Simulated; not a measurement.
Stepwise reaction of `[CH3][Y]([CH3])[NH2]` with hydrogen fluoride, as a gas-phase model of exchange steps in deposition or etching. ΔE in kJ/mol.

Calculated with an electronic-structure code (gas phase, PBE0-D4/def2-TZVP geometries, no zero-point term in ΔE). CBS: MP2 limit from def2 TZ/QZ plus the TZ coupled-cluster correction, frozen cores. This one scheme is used for every species. DFT in def2-TZVPP. B3LYP here is the variant with VWN-RPA as its local correlation; programs differ in this. def2 core potentials past Kr. For Y outer-core shells are correlated without core-valence functions, which leaves a few kJ/mol of doubt a bond. One conformer a species, not always the lowest.

| step | reaction | PBE-D4 | B3LYP-D4 | ωB97M-V | CCSD(T)/CBS |
| --- | --- | --- | --- | --- | --- |
| 1 | `[CH3][Y]([CH3])[NH2]` + H–F → `[CH3][Y]([NH2])[F]` + CH₄ | -264.6 | -273.3 | -268.5 | -261.5 |

(1) Give the row of step 2, `[CH3][Y]([NH2])[F]` + H–F → `[NH2][Y]([F])[F]` + CH₄. (Best estimate.)

(2) By hand: ΔE of the 2 steps together at CCSD(T)/CBS.

Results:

(1) The calculation gave: 
| step | reaction | PBE-D4 | B3LYP-D4 | ωB97M-V | CCSD(T)/CBS |
| --- | --- | --- | --- | --- | --- |
| 2 | `[CH3][Y]([NH2])[F]` + H–F → `[NH2][Y]([F])[F]` + CH₄ | -262.2 | -270.4 | -262.9 | -257.0 |

(2) (-261.5) + (-257.0) = -518.5 kJ/mol, or -259.2 kJ/mol a step.

In ΔE the steps differ by no more than 4.5 kJ/mol. All are downhill at CCSD(T)/CBS. PBE-D4 differs from CCSD(T)/CBS by -5.2 to -3.1 kJ/mol a step. Isolated molecules leave out the surface, adducts and barriers. Largest T1 diagnostic: 0.014.

Wall-clock times of runs on species here (2 to 12 atoms): PBE-D4/def2-TZVPP single point (5 runs), 0.2 to 2.9 s each; B3LYP-D4/def2-TZVPP single point (5 runs), 0.25 to 4.7 s each; PBE0-D4/def2-TZVP relaxation (5 runs), 0.76 s to 2.3 min each; CCSD(T)/def2-TZVPP single point (5 runs), 0.25 s to 3.8 min each. They ran on 2 to 4 threads of Arm Neoverse V1 (where recorded). Some hosts were shared, and the program was a development build.
